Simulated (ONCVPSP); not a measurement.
## californium (Cf) ONCV: all-electron and pseudo phase curves

ONCVPSP 4.0.1 input, shortened (lines: element, Z, core and valence counts, functional; n l f; lmax; l rc ep ncon nbas qcut; lloc lpopt rc5 dvloc0; l nproj debl; icmod fcfact rcfact), PBE, scalar-relativistic:

```
  Cf 98.00   13    4        4      upf
    1    0    2.00
    2    0    2.00
    2    1    6.00
    3    0    2.00
    3    1    6.00
    3    2   10.00
    4    0    2.00
    4    1    6.00
    4    2   10.00
    4    3   14.00
    5    0    2.00
    5    1    6.00
    5    2   10.00
    5    3   10.00
    6    0    2.00
    6    1    6.00
    7    0    2.00
    3
    0    2.40    0.00    4    7    4.90
    1    2.40    0.00    3    7    5.20
    2    2.55    0.33    5    9    3.70
    3    1.15    0.00    4    9   10.80
    3    5    1.15    0.00
    0    2    0.70
    1    1    2.10
    2    2    0.80
    3    0    0.30
    3    4.25    1.66
```

In the d channel the program set the typed energies aside and used 0.050, 0.850 Ha.

The phase is arctan(r·R′/R) of the radial function R(r), unwrapped; energies in Ha, scanned from -4 to 5 Ha. A pole is an energy at which the radial function vanishes at the test radius. The pseudo phase is shifted by a multiple of π to meet the all-electron one at the reference energy, and phase errors are pseudo minus all-electron; the curves can meet again beyond the range given. Levels narrower than the energy grid can be missing from the lists of poles.

For each channel, where are the poles, and over which energies does the pseudopotential scatter like the atom?

```csv
channel,radius (bohr),reference energy (Ha),"poles, all-electron","poles, pseudo",unbroken range about the reference energy with phases within 0.05 rad,phase error 1 Ha above the reference energy (rad)
s,2.44,-0.15,"-1.98, 2.53","-1.98, 2.39, 4.95",below 3.1,-0.003
p,2.44,-0.89,"-0.57, 3.98","-0.57, 3.10",below 0.5,-0.016
d,2.59,0.05,"0.83, 5.00","0.83, 1.86",below 1.8,-0.000
f,1.17,-0.15,2.71,2.90,the whole range,+0.003
```

Note: ghosts flagged at negative energy: s at -302.6 eV, p at -120.1 eV; GHOST(+) flagged for d at 50.6 eV. A true bound ghost makes a file unfit for plane-wave use.

Phases in the s channel:

```
E (Ha)  all-electron  pseudo
 -3.98         1.373   1.373
 -3.50         1.348   1.348
 -3.02         1.308   1.307
 -2.54         1.199   1.199
 -2.06        -1.412  -1.412
 -1.58        -1.786  -1.786
 -1.10        -1.910  -1.910
 -0.62        -2.105  -2.105
 -0.14        -2.654  -2.654
  0.34        -3.846  -3.848
  0.82        -4.358  -4.361
  1.30        -4.536  -4.540
  1.78        -4.626  -4.632
  2.26        -4.685  -4.696
  2.74        -4.732  -4.755
  3.22        -4.778  -4.840
  3.70        -4.831  -5.181
  4.18        -4.912  -7.596
  4.66        -5.084  -7.805
```

The ONCVPSP run behind this took 6.4 s of wall time on one thread (processor not recorded).
